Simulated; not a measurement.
Program: an electronic-structure code.

input.yaml

```yaml
crystal:
  periodic: [false, false, false]
  atoms:
    - { symbol: Al, position_ang: [0.090747, -0.401254, 0.169542] }
    - { symbol: O, position_ang: [-0.427128, 0.783303, 1.331933] }
    - { symbol: H, position_ang: [-1.43767, 0.633948, 1.360697] }
    - { symbol: O, position_ang: [1.786015, -0.447333, -0.03767] }
    - { symbol: Si, position_ang: [2.308744, -1.078191, -1.524379] }
    - { symbol: H, position_ang: [1.367143, -1.105217, -2.560608] }
    - { symbol: H, position_ang: [3.510081, -0.303746, -1.934186] }
    - { symbol: H, position_ang: [2.811507, -2.44169, -1.363761] }
    - { symbol: O, position_ang: [-0.812059, -1.603511, -0.645486] }
    - { symbol: Si, position_ang: [-2.497876, -1.505728, -0.611141] }
    - { symbol: H, position_ang: [-2.970579, -2.716051, -0.039064] }
    - { symbol: H, position_ang: [-3.077595, -0.443349, 0.183703] }
    - { symbol: H, position_ang: [-3.14715, -1.423554, -1.916804] }
basis:
  gaussian: { orbitals: STO-3G }
hamiltonian:
  xc: pbe0
  dispersion: d4
md:
  timestep: 3.0
  n_steps: 25
  ensemble: nve
  temperature: 200.0
  initial_velocities: maxwell_boltzmann
  seed: 966232
  temperature_schedule: [{ n_steps: 10, end_temperature: 100.0 }]
```

Run as:

```bash
$ dft run input.yaml --threads 1 --pin off --max-ram 2048MiB --backend cpu --events-out ev --progress --plain --runs-dir out
```

Problem. What does the program answer?

Solution. The input was rejected before any iteration.

```
Error: invalid value for `md.temperature_schedule`: only applies to ensemble: nvt_langevin, nvt_nose_hoover or npt_langevin, whose set-point it moves — drop it or switch ensemble
```

Time and hardware: the PBE0-D4/STO-3G dynamics run behind this (13 atoms in its input) lasted 0.03 s of wall time on one thread of Arm Neoverse V1. The host was shared with other jobs. The program was a development build.
